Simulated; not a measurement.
All-electron calculation, scalar-relativistic Kohn-Sham, LB94 model potential, spin-unpolarised, spherical densities, finite nucleus; Fermi nuclear charge, rms radius of each element as measured or else 0.836 A^(1/3) + 0.57 fm. Program: a radial shooting solver on a logarithmic mesh with Libxc functionals. Response by self-consistent Sternheimer equations with the Hartree and adiabatic LDA kernel, the relativistic mass of each level held fixed and spin-orbit coupling left out. For heavy and open-shell atoms this level of theory can miss by tens of per cent. Rank Se+, Lu2+, Mo, Pa, Rb, Tl, Fr, Ho3+, Mo+ (NIST ground configurations) by static dipole polarisability, largest first.

Answer. Fr 159.1, Rb 154.8, Pa 122.3, Mo 58.58, Tl 46.24, Lu2+ 22.75, Mo+ 18.91, Se+ 13.74, Ho3+ 5.020 bohr^3.

Cost: 9 timed runs behind this took 1.3 to 3.5 s of wall time each (median 2.1 s), on one thread (processor not recorded).
